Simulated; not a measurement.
An input meant for Hf(C5H4SeMe)Cl3 (C₆H₇Cl₃HfSe) (charge 0, singlet).

```yaml
crystal:
  periodic: [false, false, false]
  atoms:
    - {symbol: Hf, position_ang: [0.477416, -0.147483, -1.683681]}
    - {symbol: C, position_ang: [-0.082142, 0.702080, 0.588829]}
    - {symbol: Se, position_ang: [-1.880493, 1.271729, 0.770647]}
    - {symbol: C, position_ang: [-2.651528, -0.404447, 1.390324]}
    - {symbol: C, position_ang: [0.964280, 1.532306, 0.084554]}
    - {symbol: C, position_ang: [2.139441, 0.737851, -0.026579]}
    - {symbol: C, position_ang: [1.823868, -0.578774, 0.391305]}
    - {symbol: C, position_ang: [0.450952, -0.609695, 0.767622]}
    - {symbol: H, position_ang: [-3.718616, -0.199765, 1.555188]}
    - {symbol: H, position_ang: [-2.187688, -0.710495, 2.338764]}
    - {symbol: H, position_ang: [-2.540408, -1.177901, 0.616905]}
    - {symbol: H, position_ang: [0.873255, 2.587467, -0.174397]}
    - {symbol: H, position_ang: [3.107521, 1.077796, -0.397872]}
    - {symbol: H, position_ang: [2.506400, -1.429632, 0.398358]}
    - {symbol: H, position_ang: [-0.094487, -1.485314, 1.117198]}
    - {symbol: Cl, position_ang: [2.252381, -1.081899, -2.941793]}
    - {symbol: Cl, position_ang: [-0.207195, 1.713577, -2.981386]}
    - {symbol: Cl, position_ang: [-1.232968, -1.797391, -1.813987]}
basis:
  gaussian: {orbitals: def2-SVPD, final_grid: {core_spheres: 1, valence_spheres: 1, degree: 1}}
hamiltonian: {xc: {name: wB97M-V}}
scf: {omitted_lower_state_checks: [starts]}
```

```sh
$ dft run in.yaml --threads 2 --pin off --events-out ev --progress --plain --max-ram 32768MiB --backend cuda --devices 0, --max-vram 18GiB
```

Shortened log:

```
Functional definition: wB97M-V
3075 factors; their error is unknown
962 factors; integrals over basis functions are off by at most 2.1e-5 eV
mean field evaluation 1: about -110527.6825 eV, gradient 5.0e1 eV
mean field evaluation 2: about -110528.1558 eV, gradient 5.2e1 eV
mean field evaluation 4: about -110534.5020 eV, gradient 2.9e0 eV
mean field evaluation 8: about -110577.3250 eV, gradient 1.6e2 eV
mean field evaluation 16: about -110621.1795 eV, gradient 2.9e0 eV
mean field evaluation 32: about -110621.6207 eV, gradient 4.5e-3 eV
a density is far from that of the atoms, so the factors are made again for it
3531 factors; integrals over basis functions are off by at most 1.1e-3 eV
963 factors; integrals over basis functions are off by at most 1.6e-5 eV
mean field -110621.62218980 eV, -4065.2696334465 hartree, gradient 2.9e-5 eV, S^2 0.000000; 0 other end points of the search recorded, 0 dependent functions left out
reference -110621.62229238 eV, -4065.2696372162 hartree; 70, 70 occupied and 263, 263 virtual orbitals, 3531 factors
Total energy: -110621.62229238 eV, -4065.2696372162 hartree
Checks for a lower state left out: starts
```

In this input the integration grid is far too coarse. The run converged. The result belongs to that input, not to the species as meant.

In the def2 sets Hf takes a core potential; there is no spin–orbit coupling.

Timing: the run behind this (18 atoms in its input) needed 39 s of wall time on one NVIDIA H100 GPU, with 2 threads of AMD EPYC 7R13. The host and GPU were shared with other jobs. The program was a development build.
